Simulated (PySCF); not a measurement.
**At⁺ (astatine, charge +1) across methods**

[Xe] 4f14 5d10 6s2 6p3 6d1, high-spin 5D determinant (an excited configuration). Calculation: PySCF 2.14, in x2c-TZVPPall with one added diffuse shell each of s, p, d, f type (12s8p7d4f, 99 functions); scalar relativity by spin-free X2C-1e.

```json
{"method": "PBE", "E (hartree)": "-22872.94", "mean ε 6s β (eV)": "-28.930", "mean ε 6p α (eV)": "-17.515", "mean ε 6d α (eV)": "-5.665", "Σ⟨r²⟩ (bohr²)": "73.62", "⟨S²⟩": "6.001"}
{"method": "LDA", "E (hartree)": "-22859.40", "mean ε 6s β (eV)": "-29.486", "mean ε 6p α (eV)": "-17.652", "mean ε 6d α (eV)": "-5.637", "Σ⟨r²⟩ (bohr²)": "73.72", "⟨S²⟩": "6.001"}
{"method": "r2SCAN", "E (hartree)": "-22872.81", "mean ε 6s β (eV)": "-28.965", "mean ε 6p α (eV)": "-18.048", "mean ε 6d α (eV)": "-5.661", "Σ⟨r²⟩ (bohr²)": "73.61", "⟨S²⟩": "6.003"}
{"method": "PBE0", "E (hartree)": "-22872.61", "mean ε 6s β (eV)": "-29.990", "mean ε 6p α (eV)": "-18.894", "mean ε 6d α (eV)": "-6.235", "Σ⟨r²⟩ (bohr²)": "73.45", "⟨S²⟩": "6.002"}
{"method": "UHF", "E (hartree)": "-22866.48467", "mean ε 6s β (eV)": "-31.824", "mean ε 6p α (eV)": "-22.285", "mean ε 6d α (eV)": "-7.615", "Σ⟨r²⟩ (bohr²)": "74.22", "⟨S²⟩": "6.004"}
```

Spin-orbit coupling is strong in this species (close to jj coupling), so the high-spin LS determinant is a model state, not a physical level. The outer electron is Rydberg-like, and this basis confines it to a smaller radius and binds it less than a complete one would.
